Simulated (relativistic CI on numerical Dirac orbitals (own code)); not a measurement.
## Slater and spin-orbit integrals, Mc109+

Method of calculation: Dirac-Coulomb-Breit CI, orbitals from a KLI potential per configuration, model QED, unscaled Slater integrals (own radial code, finite nucleus).

Slater integrals F^k, G^k are unscaled and averaged over j, outside the closed core 1s2; ζ comes from projecting the Hamiltonian with its Breit term on Σ l·s of the shell.

- 2s2.2p2: F^2(2p,2p) = 2.3491e+06, ζ(2p) = 7.1231e+07 cm⁻¹; <r>(2p) = 0.03719, <r^2>(2p) = 0.00176 (bohr units).
- 2s.2p3: F^2(2p,2p) = 2.3489e+06, G^1(2s,2p) = 2.7583e+06, ζ(2p) = 7.1263e+07 cm⁻¹; <r>(2s) = 0.03725, <r^2>(2s) = 0.001718, <r>(2p) = 0.0372, <r^2>(2p) = 0.00176 (bohr units).
- 2p4: F^2(2p,2p) = 2.3476e+06, ζ(2p) = 7.1297e+07 cm⁻¹; <r>(2p) = 0.03722, <r^2>(2p) = 0.001762 (bohr units).

Averages of the first 10 configurations, taken without configuration mixing, which lowers the lowest level and can move excited configurations by several eV; other configurations of the list can lie among them:

```tsv
Configuration	Parity	States	Average energy above the lowest level (eV)
2s2.2p2	even	15	17532.3
2s.2p3	odd	40	26860.1
2p4	even	15	36310.9
2s2.2p.3s	odd	12	42016.8
2s2.2p.3p	even	36	44774.7
2s2.2p.3d	odd	60	46645.8
2p3.3s	odd	40	60733.9
2s.2p2.3s	even	60	51313.6
2p3.3p	even	120	63458.9
2s2.2p.4s	odd	12	53038.3
```

The calculation behind this took 0.68 s of wall time on one thread (processor not recorded).
